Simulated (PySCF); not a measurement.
# Structure elucidation problem

An unknown has the formula C₂H₅F₃OSi. Its calculated NMR data are:

1H NMR (500 MHz, computed): δ 4.08 (m, 3H), 4.07 (m, 2H).

13C{1H} NMR (computed): δ 131.6 (C), 56.9 (CH2).

No solvent model, one computed conformer, averaged over atoms made equivalent by symmetry, fast rotation or ring inversion, no relativistic terms. Structure optimised with GFN2-xTB; shieldings: GIAO PBE0/pcSseg-1; PySCF.

References, each an isolated molecule treated in the same way: 1H and 13C against TMS.

Q: Which candidate is it?
A. O[SiH2]CC(F)(F)F
B. F[SiH2]OCC(F)F
C. C[Si@H](O)C(F)(F)F
D. FC(F)(F)OC[SiH3]
E. CCO[Si](F)(F)F

A: D. 

1. The formula gives 0 degrees of unsaturation.
2. 2 carbon signals for 2 carbons: no two carbons are equivalent.
3. Carbon types of the structure: 1 × C, 1 × CH2, leaving 3 H on heteroatoms.
4. δC 131.6: CF3 carbon; 4 electronegative neighbours deshield it.
5. δC 56.9: sp3 CH2 bonded to O and Si; the inductive effect lowers its shielding.
6. δH 4.08: hydrogen on a silicon bonded to C.
7. δH 4.07: hydrogen on an sp3 CH2 bonded to O and Si; its carbon carries O, which withdraws density.

The others: C[Si@H](O)C(F)(F)F has carbons computed at 138.4, -1.9, with a different DEPT pattern; F[SiH2]OCC(F)F would give 3 signals for carbon-bound and other non-exchanging H, not 2; CCO[Si](F)(F)F has carbons computed at 64.5, 19.7, with a different DEPT pattern; O[SiH2]CC(F)(F)F has carbons computed at 138.2, 26.7.

Splittings by 19F in the carbon and heteronuclear signals aren't shown, as no couplings were computed. Shifts are as computed. Against solution values, carbons near 30 ppm lie about +3 ppm off and those near 130 ppm about +5 ppm. Of 1309 compounds with measured shifts, 239 miss one by over three times the rms of a fit or turn the order of signals round; such compounds aren't used in these exercises. No couplings were computed; multiplicities are counted from neighbouring protons, with m where these are inequivalent, close in shift, in a saturated or five-membered ring or joined by F or P, and br s for small geminal =CH2 splittings.

Run times: 5 timed runs behind this (PBE0/pcSseg-1 NMR shielding; inputs of 12 atoms) took 21 to 39 s of wall time each (median 31 s), on one thread of Arm Neoverse N1 or Arm Neoverse V1. The hosts were shared with other jobs, which can slow a run.
